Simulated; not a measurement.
Kinetic energies: the exact non-interacting value of the Kohn-Sham orbitals and orbital-free approximations, as 100 (|E| - |E exact|)/|E exact|, negative where the magnitude is too small. Species: Ba2+ [Xe]; Si2+ [Ne] 3s2; Lr3+ [Rn] 5f14; As3+ [Ar] 3d10 4s2; Bh [Rn] 5f14 6d5 7s2. Calculated with a radial shooting solver on a logarithmic mesh with Libxc functionals: non-relativistic Kohn-Sham, exchange-only LDA, spin-polarised, spherical densities, point nucleus. Every spin shell is full or empty, so the densities are truly spherical. Functionals are evaluated on that one density, not self-consistently.

exact (hartree): Ba2+ 7874.24; Si2+ 286.347; Lr3+ 33539.2; As3+ 2227.67; Bh 36715.9
Thomas-Fermi: Ba2+ -5.16; Si2+ -7.58; Lr3+ -4.24; As3+ -6.11; Bh -4.19
von Weizsacker: Ba2+ -59.98; Si2+ -36.55; Lr3+ -67.51; As3+ -52.21; Bh -67.93
TF + vW: Ba2+ +34.87; Si2+ +55.87; Lr3+ +28.24; As3+ +41.68; Bh +27.88
TF + vW/5: Ba2+ +2.85; Si2+ +5.11; Lr3+ +2.25; As3+ +3.45; Bh +2.22
APBEK: Ba2+ +0.08; Si2+ +0.27; Lr3+ +0.05; As3+ +0.04; Bh +0.05
revAPBEK: Ba2+ +0.24; Si2+ +0.66; Lr3+ +0.17; As3+ +0.27; Bh +0.17
Perdew 92: Ba2+ -0.70; Si2+ -0.52; Lr3+ -0.63; As3+ -0.79; Bh -0.62
Pearson: Ba2+ -0.92; Si2+ -1.75; Lr3+ -0.76; As3+ -1.18; Bh -0.75
LKT: Ba2+ +18.32; Si2+ +32.32; Lr3+ +14.47; As3+ +22.52; Bh +14.26
PG1: Ba2+ +14.35; Si2+ +26.28; Lr3+ +11.25; As3+ +17.82; Bh +11.09
DePristo-Kress: Ba2+ -0.15; Si2+ 0.00; Lr3+ -0.20; As3+ -0.14; Bh -0.20
Ernzerhof: Ba2+ -0.45; Si2+ +0.16; Lr3+ -0.45; As3+ -0.44; Bh -0.45

Cost: 5 timed runs behind this took 0.16 to 0.5 s of wall time each (median 0.3 s), on one thread (processor not recorded).
